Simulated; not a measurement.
Og, configuration [Rn] 5f14 6d10 7s2 7p5 7d1 (a chosen configuration; the ground configuration is not known).

Method: scalar-relativistic Kohn-Sham, revPBE, spin-polarised, spherical densities, point nucleus; open shells are filled with parallel spins first (spin-orbit coupling, left out, can overturn this in heavy ions); computed with a radial shooting solver on a logarithmic mesh with Libxc functionals.

Energy parts (hartree):
part                        energy
total                  -54494.2643
kinetic                 79199.7403
electron-nucleus      -151761.9855
Hartree                 18830.8822
exchange-correlation     -762.9012

Orbitals (lengths in bohr, moments of r in powers of bohr; r(90%) holds 90 % of the orbital's charge):
[
 {"orbital": "1s up", "occ.": "1", "eigenvalue (hartree)": "-8308.164", "r(90%)": "0.0168"},
 {"orbital": "1s down", "occ.": "1", "eigenvalue (hartree)": "-8308.163", "r(90%)": "0.0168"},
 {"orbital": "2s up", "occ.": "1", "eigenvalue (hartree)": "-1742.930", "r(90%)": "0.0583"},
 {"orbital": "2s down", "occ.": "1", "eigenvalue (hartree)": "-1742.930", "r(90%)": "0.0583"},
 {"orbital": "2p up", "occ.": "3", "eigenvalue (hartree)": "-1231.964", "r(90%)": "0.0640"},
 {"orbital": "2p down", "occ.": "3", "eigenvalue (hartree)": "-1231.964", "r(90%)": "0.0640"},
 {"orbital": "3s up", "occ.": "1", "eigenvalue (hartree)": "-473.1357", "r(90%)": "0.143"},
 {"orbital": "3s down", "occ.": "1", "eigenvalue (hartree)": "-473.1353", "r(90%)": "0.143"},
 {"orbital": "3p up", "occ.": "3", "eigenvalue (hartree)": "-338.3298", "r(90%)": "0.164"},
 {"orbital": "3p down", "occ.": "3", "eigenvalue (hartree)": "-338.3295", "r(90%)": "0.164"},
 {"orbital": "3d up", "occ.": "5", "eigenvalue (hartree)": "-269.7467", "r(90%)": "0.157"},
 {"orbital": "3d down", "occ.": "5", "eigenvalue (hartree)": "-269.7464", "r(90%)": "0.157"},
 {"orbital": "4s up", "occ.": "1", "eigenvalue (hartree)": "-139.4810", "r(90%)": "0.295"},
 {"orbital": "4s down", "occ.": "1", "eigenvalue (hartree)": "-139.4806", "r(90%)": "0.295"},
 {"orbital": "4p up", "occ.": "3", "eigenvalue (hartree)": "-96.18186", "r(90%)": "0.344"},
 {"orbital": "4p down", "occ.": "3", "eigenvalue (hartree)": "-96.18144", "r(90%)": "0.344"},
 {"orbital": "4d up", "occ.": "5", "eigenvalue (hartree)": "-70.16285", "r(90%)": "0.363"},
 {"orbital": "4d down", "occ.": "5", "eigenvalue (hartree)": "-70.16241", "r(90%)": "0.363"},
 {"orbital": "4f up", "occ.": "7", "eigenvalue (hartree)": "-47.12465", "r(90%)": "0.353"},
 {"orbital": "4f down", "occ.": "7", "eigenvalue (hartree)": "-47.12423", "r(90%)": "0.353"},
 {"orbital": "5s up", "occ.": "1", "eigenvalue (hartree)": "-38.76876", "r(90%)": "0.567"},
 {"orbital": "5s down", "occ.": "1", "eigenvalue (hartree)": "-38.76793", "r(90%)": "0.567"},
 {"orbital": "5p up", "occ.": "3", "eigenvalue (hartree)": "-24.22019", "r(90%)": "0.675"},
 {"orbital": "5p down", "occ.": "3", "eigenvalue (hartree)": "-24.21947", "r(90%)": "0.675"},
 {"orbital": "5d up", "occ.": "5", "eigenvalue (hartree)": "-14.53655", "r(90%)": "0.768"},
 {"orbital": "5d down", "occ.": "5", "eigenvalue (hartree)": "-14.53568", "r(90%)": "0.768"},
 {"orbital": "6s up", "occ.": "1", "eigenvalue (hartree)": "-8.47931", "r(90%)": "1.11"},
 {"orbital": "6s down", "occ.": "1", "eigenvalue (hartree)": "-8.47730", "r(90%)": "1.11"},
 {"orbital": "5f up", "occ.": "7", "eigenvalue (hartree)": "-5.83618", "r(90%)": "0.908"},
 {"orbital": "5f down", "occ.": "7", "eigenvalue (hartree)": "-5.83501", "r(90%)": "0.908"},
 {"orbital": "6p up", "occ.": "3", "eigenvalue (hartree)": "-4.26324", "r(90%)": "1.41"},
 {"orbital": "6p down", "occ.": "3", "eigenvalue (hartree)": "-4.26151", "r(90%)": "1.41"},
 {"orbital": "6d up", "occ.": "5", "eigenvalue (hartree)": "-1.47849", "r(90%)": "1.89"},
 {"orbital": "6d down", "occ.": "5", "eigenvalue (hartree)": "-1.47390", "r(90%)": "1.88"},
 {"orbital": "7s up", "occ.": "1", "eigenvalue (hartree)": "-1.20663", "r(90%)": "2.51"},
 {"orbital": "7s down", "occ.": "1", "eigenvalue (hartree)": "-1.19172", "r(90%)": "2.49"},
 {"orbital": "7p up", "occ.": "3", "eigenvalue (hartree)": "-0.39342", "r(90%)": "3.76"},
 {"orbital": "7p down", "occ.": "2", "eigenvalue (hartree)": "-0.36600", "r(90%)": "3.77"},
 {"orbital": "7d up", "occ.": "1", "eigenvalue (hartree)": "-0.02560", "r(90%)": "12.1"}
]

The highest occupied level is 7d up at -0.697 eV. The density falls to 0.001 e/bohr^3 at r = 4.81 bohr.

Run time: the run behind this took 0.52 s of wall time on one thread (processor not recorded).
